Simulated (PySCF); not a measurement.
PySCF input for CH5FO2Si2, SMILES O=CO[SiH2][SiH2]F, PBE/def2-TZVP. Coordinates come from a B3LYP-D3(BJ)/def2-SVP optimisation. The structure was generated by enumeration, and PubChem lists no compound with its InChIKey, so it may never have been made. Other conformers were not sampled.

```python
import numpy as np
from pyscf import gto, scf, dft, lo
from pyscf.data import radii
from pyscf.prop.polarizability import rks as pol

mol = gto.M(
    atom='''
    O     1.12945472    1.14944718    0.91532863
    C     1.87254585    0.93000497   -0.00754069
    O     1.65574301    0.02221965   -0.95806107
    Si    0.25208381   -0.99740794   -0.90822224
    Si   -1.57934722    0.09338300    0.08362246
    F    -1.55248421   -0.13375210    1.69626708
    H     2.82815944    1.46875910   -0.17632073
    H     0.02482799   -1.33029406   -2.33914785
    H     0.62603055   -2.22914515   -0.15955814
    H    -2.83407883   -0.54499386   -0.41617433
    H    -1.60775057    1.54242779   -0.24370236
    ''',
    basis='def2-TZVP',
    charge=0,
    spin=0,
    max_memory=1600,
    verbose=4,
)
mf = dft.RKS(mol, xc='pbe').density_fit(auxbasis='def2-universal-jkfit')
mf.grids.level = 3
mf.conv_tol = 1e-10
mf.max_cycle = 100
mf.kernel()
mf.analyze()

# [left out here: the lines that compute and print the populations, bond orders and multipoles]
```

Log of the run:

```
PySCF version 2.14.0

[INPUT] verbose = 4
[INPUT] num. atoms = 11
[INPUT] num. electrons = 64
[INPUT] charge = 0
[INPUT] spin (= nelec alpha-beta = 2S) = 0
[INPUT] symmetry False subgroup None
[INPUT] Mole.unit = angstrom
[INPUT] Symbol           X                Y                Z      unit          X                Y                Z       unit  Magmom
[INPUT]  1 O      1.129454720000   1.149447180000   0.915328630000 AA    2.134360090897   2.172140364854   1.729720424673 Bohr   0.0
[INPUT]  2 C      1.872545850000   0.930004970000  -0.007540690000 AA    3.538598812191   1.757454687784  -0.014249838890 Bohr   0.0
[INPUT]  3 O      1.655743010000   0.022219650000  -0.958061070000 AA    3.128900821563   0.041989053084  -1.810473032908 Bohr   0.0
[INPUT]  4 Si     0.252083810000  -0.997407940000  -0.908222240000 AA    0.476369361337  -1.884827841067  -1.716291293839 Bohr   0.0
[INPUT]  5 Si    -1.579347220000   0.093383000000   0.083622460000 AA   -2.984533701393   0.176468294690   0.158023547262 Bohr   0.0
[INPUT]  6 F     -1.552484210000  -0.133752100000   1.696267080000 AA   -2.933769969612  -0.252754837585   3.205480215316 Bohr   0.0
[INPUT]  7 H      2.828159440000   1.468759100000  -0.176320730000 AA    5.344446778203   2.775552441963  -0.333197889783 Bohr   0.0
[INPUT]  8 H      0.024827990000  -1.330294060000  -2.339147850000 AA    0.046918101323  -2.513891438536  -4.420348801365 Bohr   0.0
[INPUT]  9 H      0.626030550000  -2.229145150000  -0.159558140000 AA    1.183026285111  -4.212473825403  -0.301521185545 Bohr   0.0
[INPUT] 10 H     -2.834078830000  -0.544993860000  -0.416174330000 AA   -5.355632804128  -1.029889134970  -0.786455503774 Bohr   0.0
[INPUT] 11 H     -1.607750570000   1.542427790000  -0.243702360000 AA   -3.038208253913   2.914766090018  -0.460530716310 Bohr   0.0

nuclear repulsion = 371.282893919041
number of shells = 90
number of NR pGTOs = 350
number of NR cGTOs = 228
basis = def2-TZVP
ecp = {}


[...]
MO #204 energy= 6.58929161029131   occ= 0
MO #205 energy= 6.59281865228527   occ= 0
MO #206 energy= 6.6580626141733    occ= 0
MO #207 energy= 6.73418105237801   occ= 0
MO #208 energy= 6.73797101707041   occ= 0
MO #209 energy= 6.74371446803926   occ= 0
MO #210 energy= 6.75008525822993   occ= 0
MO #211 energy= 6.75295750432183   occ= 0
MO #212 energy= 6.78547292453779   occ= 0
MO #213 energy= 6.80041539614575   occ= 0
MO #214 energy= 6.87245066232693   occ= 0
MO #215 energy= 6.95916528336592   occ= 0
MO #216 energy= 6.98422802711185   occ= 0
MO #217 energy= 7.01940542205286   occ= 0
MO #218 energy= 8.15796945587399   occ= 0
MO #219 energy= 8.16397404989546   occ= 0
MO #220 energy= 8.40674027467012   occ= 0
MO #221 energy= 8.41325669623581   occ= 0
MO #222 energy= 8.56009892776346   occ= 0
MO #223 energy= 10.6484961265961   occ= 0
MO #224 energy= 10.8240628988087   occ= 0
MO #225 energy= 22.6544620300087   occ= 0
MO #226 energy= 43.246675418915    occ= 0
MO #227 energy= 43.3615103413253   occ= 0
MO #228 energy= 56.447728004964    occ= 0
 ** Mulliken pop on meta-lowdin orthogonal AOs  **
 ** Mulliken pop  **
pop of  0 O 1s            1.99993
pop of  0 O 2s            1.68411
pop of  0 O 3s            0.00932
pop of  0 O 4s            0.00078
pop of  0 O 5s            0.00007
pop of  0 O 2px           1.56824
pop of  0 O 2py           1.60683
pop of  0 O 2pz           1.50275
pop of  0 O 3px           0.00497
pop of  0 O 3py           0.00349
pop of  0 O 3pz           0.00219
pop of  0 O 4px           0.00013
pop of  0 O 4py           0.00020
pop of  0 O 4pz           0.00018
pop of  0 O 3dxy          0.00134
pop of  0 O 3dyz          0.00233
pop of  0 O 3dz^2         0.00361
pop of  0 O 3dxz          0.00637
pop of  0 O 3dx2-y2       0.00148
pop of  0 O 4dxy          0.00007
pop of  0 O 4dyz          0.00013
pop of  0 O 4dz^2         0.00017
pop of  0 O 4dxz          0.00045
pop of  0 O 4dx2-y2       0.00011
pop of  0 O 4f-3          0.00006
pop of  0 O 4f-2          0.00017
pop of  0 O 4f-1          0.00006
pop of  0 O 4f+0          0.00010
pop of  0 O 4f+1          0.00048
pop of  0 O 4f+2          0.00026
pop of  0 O 4f+3          0.00004
pop of  1 C 1s            1.99986
pop of  1 C 2s            0.91702
pop of  1 C 3s            0.00899
pop of  1 C 4s            0.00160
pop of  1 C 5s            0.00030
pop of  1 C 2px           0.97458
pop of  1 C 2py           0.85250
pop of  1 C 2pz           0.80058
pop of  1 C 3px           0.00811
pop of  1 C 3py           0.00715
pop of  1 C 3pz           0.01726
pop of  1 C 4px           0.00119
pop of  1 C 4py           0.00056
pop of  1 C 4pz           0.00089
pop of  1 C 3dxy          0.00312
pop of  1 C 3dyz          0.00368
pop of  1 C 3dz^2         0.00468
pop of  1 C 3dxz          0.00316
pop of  1 C 3dx2-y2       0.00285
pop of  1 C 4dxy          0.00026
pop of  1 C 4dyz          0.00030
pop of  1 C 4dz^2         0.00035
pop of  1 C 4dxz          0.00013
pop of  1 C 4dx2-y2       0.00010
pop of  1 C 4f-3          0.00062
pop of  1 C 4f-2          0.00058
pop of  1 C 4f-1          0.00064
pop of  1 C 4f+0          0.00028
pop of  1 C 4f+1          0.00088
pop of  1 C 4f+2          0.00085
pop of  1 C 4f+3          0.00009
pop of  2 O 1s            1.99993
pop of  2 O 2s            1.62757
pop of  2 O 3s            0.00360
pop of  2 O 4s            0.00115
pop of  2 O 5s            0.00013
pop of  2 O 2px           1.67841
pop of  2 O 2py           1.52662
pop of  2 O 2pz           1.63952
pop of  2 O 3px           0.00445
pop of  2 O 3py           0.00392
pop of  2 O 3pz           0.00362
pop of  2 O 4px           0.00073
pop of  2 O 4py           0.00046
pop of  2 O 4pz           0.00040
pop of  2 O 3dxy          0.00178
pop of  2 O 3dyz          0.00284
pop of  2 O 3dz^2         0.00230
pop of  2 O 3dxz          0.00167
pop of  2 O 3dx2-y2       0.00118
pop of  2 O 4dxy          0.00033
pop of  2 O 4dyz          0.00019
pop of  2 O 4dz^2         0.00020
pop of  2 O 4dxz          0.00018
pop of  2 O 4dx2-y2       0.00018
pop of  2 O 4f-3          0.00023
pop of  2 O 4f-2          0.00018
pop of  2 O 4f-1          0.00028
pop of  2 O 4f+0          0.00006
pop of  2 O 4f+1          0.00007
pop of  2 O 4f+2          0.00018
pop of  2 O 4f+3          0.00013
pop of  3 Si 1s           1.99998
pop of  3 Si 2s           1.99957
pop of  3 Si 3s           1.10519
pop of  3 Si 4s           0.00427
pop of  3 Si 5s           0.00034
pop of  3 Si 2px          1.99978
pop of  3 Si 2py          1.99978
pop of  3 Si 2pz          1.99979
pop of  3 Si 3px          0.66585
pop of  3 Si 3py          0.74106
pop of  3 Si 3pz          0.87717
pop of  3 Si 4px          0.00999
pop of  3 Si 4py          0.00900
pop of  3 Si 4pz          0.01060
pop of  3 Si 5px          0.00115
pop of  3 Si 5py          0.00064
pop of  3 Si 5pz          0.00039
pop of  3 Si 6px          0.00008
pop of  3 Si 6py          0.00009
pop of  3 Si 6pz          0.00007
pop of  3 Si 3dxy         0.00835
pop of  3 Si 3dyz         0.00744
pop of  3 Si 3dz^2        0.00709
pop of  3 Si 3dxz         0.00690
pop of  3 Si 3dx2-y2      0.00899
pop of  3 Si 4dxy         0.00190
pop of  3 Si 4dyz         0.00186
pop of  3 Si 4dz^2        0.00207
pop of  3 Si 4dxz         0.00120
pop of  3 Si 4dx2-y2      0.00201
pop of  3 Si 4f-3         0.00081
pop of  3 Si 4f-2         0.00040
pop of  3 Si 4f-1         0.00049
pop of  3 Si 4f+0         0.00105
pop of  3 Si 4f+1         0.00032
pop of  3 Si 4f+2         0.00037
pop of  3 Si 4f+3         0.00039
pop of  4 Si 1s           1.99998
pop of  4 Si 2s           1.99957
pop of  4 Si 3s           1.07212
pop of  4 Si 4s           0.00563
pop of  4 Si 5s           0.00040
pop of  4 Si 2px          1.99980
pop of  4 Si 2py          1.99980
pop of  4 Si 2pz          1.99978
pop of  4 Si 3px          0.86334
pop of  4 Si 3py          0.86983
pop of  4 Si 3pz          0.41941
pop of  4 Si 4px          0.00931
pop of  4 Si 4py          0.01087
pop of  4 Si 4pz          0.01276
pop of  4 Si 5px          0.00039
pop of  4 Si 5py          0.00046
pop of  4 Si 5pz          0.00182
pop of  4 Si 6px          0.00006
pop of  4 Si 6py          0.00008
pop of  4 Si 6pz          0.00017
pop of  4 Si 3dxy         0.00577
pop of  4 Si 3dyz         0.01556
pop of  4 Si 3dz^2        0.00572
pop of  4 Si 3dxz         0.01678
pop of  4 Si 3dx2-y2      0.00485
pop of  4 Si 4dxy         0.00113
pop of  4 Si 4dyz         0.00133
pop of  4 Si 4dz^2        0.00416
pop of  4 Si 4dxz         0.00198
pop of  4 Si 4dx2-y2      0.00240
pop of  4 Si 4f-3         0.00116
pop of  4 Si 4f-2         0.00017
pop of  4 Si 4f-1         0.00043
pop of  4 Si 4f+0         0.00116
pop of  4 Si 4f+1         0.00067
pop of  4 Si 4f+2         0.00038
pop of  4 Si 4f+3         0.00017
pop of  5 F 1s            1.99995
pop of  5 F 2s            1.84884
pop of  5 F 3s            0.00145
pop of  5 F 4s            0.00046
pop of  5 F 5s            0.00004
pop of  5 F 2px           1.92736
pop of  5 F 2py           1.92105
pop of  5 F 2pz           1.76047
pop of  5 F 3px           0.00327
pop of  5 F 3py           0.00301
pop of  5 F 3pz           0.00047
pop of  5 F 4px           0.00011
pop of  5 F 4py           0.00013
pop of  5 F 4pz           0.00079
pop of  5 F 3dxy          0.00005
pop of  5 F 3dyz          0.00189
pop of  5 F 3dz^2         0.00415
pop of  5 F 3dxz          0.00177
pop of  5 F 3dx2-y2       0.00004
pop of  5 F 4dxy          0.00001
pop of  5 F 4dyz          0.00031
pop of  5 F 4dz^2         0.00077
pop of  5 F 4dxz          0.00029
pop of  5 F 4dx2-y2       0.00001
pop of  5 F 4f-3          0.00000
pop of  5 F 4f-2          0.00000
pop of  5 F 4f-1          0.00007
pop of  5 F 4f+0          0.00015
pop of  5 F 4f+1          0.00006
pop of  5 F 4f+2          0.00000
pop of  5 F 4f+3          0.00000
pop of  6 H 1s            0.87962
pop of  6 H 2s            0.00739
pop of  6 H 3s            0.00365
pop of  6 H 2px           0.00082
pop of  6 H 2py           0.00053
pop of  6 H 2pz           0.00038
pop of  7 H 1s            1.05813
pop of  7 H 2s            0.00385
pop of  7 H 3s            0.00059
pop of  7 H 2px           0.00016
pop of  7 H 2py           0.00020
pop of  7 H 2pz           0.00339
pop of  8 H 1s            1.05812
pop of  8 H 2s            0.00417
pop of  8 H 3s            0.00068
pop of  8 H 2px           0.00047
pop of  8 H 2py           0.00232
pop of  8 H 2pz           0.00098
pop of  9 H 1s            1.08764
pop of  9 H 2s            0.00367
pop of  9 H 3s            0.00113
pop of  9 H 2px           0.00282
pop of  9 H 2py           0.00080
pop of  9 H 2pz           0.00043
pop of  10 H 1s           1.07018
pop of  10 H 2s           0.00395
pop of  10 H 3s           0.00091
pop of  10 H 2px          0.00007
pop of  10 H 2py          0.00386
pop of  10 H 2pz          0.00022
 [note: PySCF takes these on meta-Lowdin orbitals]
 ** Mulliken atomic charges  **
charge of    0O =     -0.40044
charge of    1C =      0.38687
charge of    2O =     -0.50249
charge of    3Si =      0.52356
charge of    4Si =      0.67062
charge of    5F =     -0.47698
charge of    6H =      0.10760
charge of    7H =     -0.06632
charge of    8H =     -0.06674
charge of    9H =     -0.09649
charge of   10H =     -0.07919
Dipole moment(X, Y, Z, Debye):  0.73132, -0.40552, -2.33200
Mulliken charges [-0.2623  0.1924 -0.2565  0.2283  0.3614 -0.2824  0.104  -0.0128 -0.0074
 -0.0409 -0.0237] spin [0. 0. 0. 0. 0. 0. 0. 0. 0. 0. 0.]
lowdin charges [ 1.347e-01 -4.904e-01  1.487e-01  1.457e-01  5.130e-02 -3.000e-04
  1.181e-01 -2.130e-02 -2.050e-02 -3.610e-02 -2.990e-02] spin [0. 0. 0. 0. 0. 0. 0. 0. 0. 0. 0.]
meta_lowdin charges [-0.4004  0.3869 -0.5025  0.5236  0.6706 -0.477   0.1076 -0.0663 -0.0667
 -0.0965 -0.0792] spin [0. 0. 0. 0. 0. 0. 0. 0. 0. 0. 0.]
IAO charges [-0.4091  0.3744 -0.5327  0.6065  0.7751 -0.515   0.136  -0.0968 -0.0957
 -0.1303 -0.1124] spin [0. 0. 0. 0. 0. 0. 0. 0. 0. 0. 0.]
bond order O1-C2: Mayer 1.992, Wiberg (Lowdin) 2.730
bond order O1-O3: Mayer 0.056, Wiberg (Lowdin) 0.212
bond order C2-O3: Mayer 1.207, Wiberg (Lowdin) 1.830
bond order C2-Si4: Mayer 0.037, Wiberg (Lowdin) 0.225
bond order O3-Si4: Mayer 0.971, Wiberg (Lowdin) 1.296
bond order Si4-Si5: Mayer 0.934, Wiberg (Lowdin) 1.107
bond order Si5-F6: Mayer 1.119, Wiberg (Lowdin) 1.734
bond order C2-H7: Mayer 0.931, Wiberg (Lowdin) 0.876
bond order Si4-H8: Mayer 0.924, Wiberg (Lowdin) 0.934
bond order Si4-H9: Mayer 0.922, Wiberg (Lowdin) 0.932
bond order Si5-H10: Mayer 0.909, Wiberg (Lowdin) 0.935
bond order Si5-H11: Mayer 0.911, Wiberg (Lowdin) 0.940
dipole / D [ 0.7313 -0.4055 -2.332 ] traceless quadrupole (Buckingham) / D A [[ 4.7281  1.9562  2.6998]
 [ 1.9562  1.9241 -2.178 ]
 [ 2.6998 -2.178  -6.6522]]
ESP charges [-0.4111  0.4701 -0.3455  0.2944  0.2971 -0.2003  0.0578 -0.0454 -0.022
 -0.0722 -0.0231]
Isotropic polarizability 73.3811344006
Polarizability anisotropy 14.9952985725
 [note: PySCF takes this from the diagonal elements only, so it depends on the axes; the off-diagonal elements (xy 2.54, xz -3.56, yz 8.36 bohr^3) make the true anisotropy larger]
```

The run converged.
